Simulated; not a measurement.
Ionisation ladder of praseodymium, from Pr22+ to Pr43+. Each ion is in the ground configuration listed by NIST, and IE = E(next ion) - E(this ion). Calculated with a radial shooting solver on a logarithmic mesh with Libxc functionals: Dirac Kohn-Sham, PBE, spin-unpolarised, spherical densities, point nucleus; open shells are shared between the two j in proportion to 2j + 1.

| species | configuration | E (hartree) | IE, Delta-SCF (eV) | IE, NIST (eV) | kind | error (eV) |
|---|---|---|---|---|---|---|
| Pr22+ | [Kr] 4d1 | -9035.0650 | 661.66 | 663 | theory | -1.3 |
| Pr23+ | [Kr] | -9010.7495 | 813.93 | 803 | theory | +10.9 |
| Pr24+ | [Ar] 3d10 4s2 4p5 | -8980.8380 | 852.62 | 840 | theory | +12.6 |
| Pr25+ | [Ar] 3d10 4s2 4p4 | -8949.5049 | 891.64 | 880 | theory | +11.6 |
| Pr26+ | [Ar] 3d10 4s2 4p3 | -8916.7378 | 930.96 | 920 | theory | +11.0 |
| Pr27+ | [Ar] 3d10 4s2 4p2 | -8882.5256 | 970.53 | 985 | theory | -14.5 |
| Pr28+ | [Ar] 3d10 4s2 4p1 | -8846.8594 | 1010.3 | 1028 | theory | -17.7 |
| Pr29+ | [Ar] 3d10 4s2 | -8809.7314 | 1133.1 | 1124 | theory | +9.1 |
| Pr30+ | [Ar] 3d10 4s1 | -8768.0903 | 1174.6 | 1170 | semi-emp. | +4.7 |
| Pr31+ | [Ar] 3d10 | -8724.9258 | 2028.7 | 2019 | theory | +9.7 |
| Pr32+ | [Ar] 3d9 | -8650.3734 | 2122.4 | 2108 | theory | +14.4 |
| Pr33+ | [Ar] 3d8 | -8572.3754 | 2217.7 | 2202 | theory | +15.7 |
| Pr34+ | [Ar] 3d7 | -8490.8758 | 2314.5 | 2304 | theory | +10.5 |
| Pr35+ | [Ar] 3d6 | -8405.8194 | 2412.8 | 2400 | theory | +12.8 |
| Pr36+ | [Ar] 3d5 | -8317.1516 | 2512.5 | 2501 | theory | +11.5 |
| Pr37+ | [Ar] 3d4 | -8224.8189 | 2613.7 | 2628 | theory | -14.3 |
| Pr38+ | [Ar] 3d3 | -8128.7686 | 2716.2 | 2729 | theory | -12.8 |
| Pr39+ | [Ar] 3d2 | -8028.9492 | 2820.2 | 2838 | theory | -17.8 |
| Pr40+ | [Ar] 3d1 | -7925.3105 | 2925.4 | 2941 | theory | -15.6 |
| Pr41+ | [Ar] | -7817.8038 | 3274.2 | 3227 | theory | +47.2 |
| Pr42+ | [Ne] 3s2 3p5 | -7697.4799 | 3369.0 | 3319 | theory | +50.0 |
| Pr43+ | [Ne] 3s2 3p4 | -7573.6723 | 3464.3 | 3419 | theory | +45.3 |

Reference values: NIST Atomic Spectra Database (exp. = measured, semi-emp. = semi-empirical, theory = theoretical value adopted there). The ionisation energy per charge of the ion left behind rises most, in proportion, at Pr31+ ([Ar] 3d10), from 37.889 to 63.396 eV. Spin polarisation and multiplet splitting are left out, so open shells lie too high by an amount that depends on their filling. Sharing an open shell by 2j + 1 raises it above the true ground level by a part of the spin-orbit splitting, which enters the differences from NIST.

Beside tabulated values, note that spin-unpolarised runs miss the spin-polarisation part of the exchange energy of open shells.

Cost: 23 timed runs behind this took 0.06 to 0.12 s of wall time each (median 0.09 s), on one thread (processor not recorded).
